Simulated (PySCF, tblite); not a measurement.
Isomers of C4H5F3O2Si, one GFN2-xTB conformer each. Single-point energies are computed at PBE0/pcSseg-1 (PySCF, gas phase, no added dispersion term), electronic only.

| SMILES | GFN2-xTB relative energy (kJ/mol) |
| --- | --- |
| O=CO/C([SiH3])=C\C(F)(F)F | 80.5 |
| O=CO[SiH2]CC(F)=C(F)F | 0.0 |
| O=C[SiH2]CC(=O)C(F)(F)F | 211.5 |

Conformers: `[O:1]=[CH:2][O:3]/[C:4]([SiH3:5])=[CH:6]\[C:7]([F:8])([F:9])[F:10]` with O1–C2–O3–C4 0°, C2–O3–C4–Si5 0°; `[O:1]=[CH:2][O:3][SiH2:4][CH2:5][C:6]([F:7])=[C:8]([F:9])[F:10]` with O1–C2–O3–Si4 0°, C2–O3–Si4–C5 179°, O3–Si4–C5–C6 -179°, Si4–C5–C6–F7 -63°; `[O:1]=[CH:2][SiH2:3][CH2:4][C:5](=[O:6])[C:7]([F:8])([F:9])[F:10]` with O1–C2–Si3–C4 153°, C2–Si3–C4–C5 59°, Si3–C4–C5–O6 -80°.

**Question.** What does PBE0/pcSseg-1 give for the same structures?

**Answer.** 
| SMILES | PBE0/pcSseg-1 E (Eh) | PBE0/pcSseg-1 (kJ/mol) | GFN2-xTB (kJ/mol) | point group |
| --- | --- | --- | --- | --- |
| O=CO[SiH2]CC(F)=C(F)F | -894.10009 | 0.0 | 0.0 | C1 |
| O=CO/C([SiH3])=C\C(F)(F)F | -894.07766 | 58.9 | 80.5 | Cs |
| O=C[SiH2]CC(=O)C(F)(F)F | -894.07242 | 72.6 | 211.5 | C1 |

Both levels put the same isomer lowest; measured from each level's own lowest isomer, the values differ by up to 138.9 kJ/mol (O=C[SiH2]CC(=O)C(F)(F)F: 211.5 against 72.6). As drawn, the lowest has a C(=O)–O unit, an Si–O bond and a C=C bond outside aromatic rings, which the highest lacks.

**Question.** Which frontier levels, dipoles and rotational constants go with these structures?

**Answer.** 
```
                   SMILES  HOMO (eV, PBE0/pcSseg-1)  LUMO (eV)  dipole (D)       A, B, C (MHz)
    O=CO[SiH2]CC(F)=C(F)F                     -7.29      -0.31        2.31  2909, 434.5, 407.1
O=CO/C([SiH3])=C\C(F)(F)F                     -8.32      -1.66        1.37  2209, 668.4, 567.4
  O=C[SiH2]CC(=O)C(F)(F)F                     -7.28      -2.10        2.87  2231, 595.5, 556.5
```

**Question.** What happens when harmonic zero-point energies from GFN2-xTB frequencies are added?

**Answer.** 
```tsv
SMILES	ZPE (kJ/mol)	electronic (kJ/mol)	with ZPE (kJ/mol)
O=CO[SiH2]CC(F)=C(F)F	223.3	0.0	0.0
O=CO/C([SiH3])=C\C(F)(F)F	218.7	58.9	54.3
O=C[SiH2]CC(=O)C(F)(F)F	218.5	72.6	67.9
```

The zero-point energies span 4.8 kJ/mol. The order is unchanged.

Wall times with 15 atoms in the input: PBE0/pcSseg-1 NMR shielding in PySCF (3 runs), 66 s to 2.4 min each. They ran on one thread of Arm Neoverse N1 or Intel Xeon at 2.5 GHz. The times give a sense of scale. The hosts were shared with other jobs, which can slow a run.
